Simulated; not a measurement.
Values are calculated unless marked as measured or tabulated.
Exchange energies: the exact (Fock) value of the Kohn-Sham orbitals and density-functional approximations, as 100 (|E| - |E exact|)/|E exact|, negative where the magnitude is too small. Species: Cu [Ar] 3d10 4s1; Ga2+ [Ar] 3d10 4s1; Ca [Ar] 4s2. Level of theory: non-relativistic Kohn-Sham, exchange-only B88, spin-polarised, spherical densities, point nucleus (a radial shooting solver on a logarithmic mesh with Libxc functionals). Every spin shell is full or empty, so the densities are truly spherical. Functionals are evaluated on that one density, not self-consistently.

\begin{tabular}{lrrr}
functional & Cu & Ga2+ & Ca \\ \hline
exact (hartree) & -65.5031 & -72.9620 & -35.1725 \\
LDA & -5.61 & -5.70 & -7.36 \\
RPBE & +0.39 & +0.10 & -0.01 \\
PW91 & +0.52 & +0.24 & -0.05 \\
OPTX & +1.13 & +0.97 & +0.16 \\
SOGGA & -2.27 & -2.47 & -3.28 \\
G96 & +0.78 & +0.53 & +0.13 \\
EV93 & +0.73 & +0.40 & +0.90 \\
MS2 & +0.10 & -0.19 & +0.01 \\
Tao-Mo & -0.10 & -0.40 & -0.22 \\
TASK & -2.39 & -2.43 & -3.07 \\
\end{tabular}

Timing: 3 timed runs behind this needed 0.22 to 0.29 s of wall time each, on one thread (processor not recorded).
